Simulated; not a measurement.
The numbers below are computed, except where a source is named.
All-electron atom: Ir IV in [Xe] 4f14 5d6. Code: a radial shooting solver on a logarithmic mesh with Libxc functionals. Model: scalar-relativistic Kohn-Sham, TASK exchange with Perdew-Wang LDA correlation, spin-polarised, spherical densities, finite nucleus; open shells are filled with parallel spins first (spin-orbit coupling, left out, can overturn this in heavy ions); meta-GGA in the generalised Kohn-Sham scheme; Fermi nuclear charge, rms radius 5.4032 fm.

Unscreened Slater integrals over Kohn-Sham orbitals (eV). They are taken over the spin-up orbitals.

F0(5d,5d): 16.257
F2(5d,5d): 8.5558
F4(5d,5d): 5.7026
F0(5d,5p): 18.302
F2(5d,5p): 9.1599
G1(5d,5p): 11.081
G3(5d,5p): 6.8673
F0(5d,4f): 20.859
F2(5d,4f): 4.9745
F4(5d,4f): 2.3405
G1(5d,4f): 1.7169
G3(5d,4f): 1.5894
G5(5d,4f): 1.2637
F0(5p,5p): 21.605
F2(5p,5p): 11.631
F0(5p,4f): 26.594
F2(5p,4f): 8.3009
G2(5p,4f): 3.3109
G4(5p,4f): 2.7575
F0(4f,4f): 46.594
F2(4f,4f): 22.924
F4(4f,4f): 14.551
F6(4f,4f): 10.518

Derived for the open shells (J is the average intra-shell exchange parameter used in DFT+U). 5d: Racah B = F2/49 - 5 F4/441 = 0.1100 eV, C = 35 F4/441 = 0.4526 eV, C/B = 4.12, F4/F2 = 0.667, J = (F2 + F4)/14 = 1.018 eV.

Time and hardware: the run behind this took 0.42 s on one thread (processor not recorded).
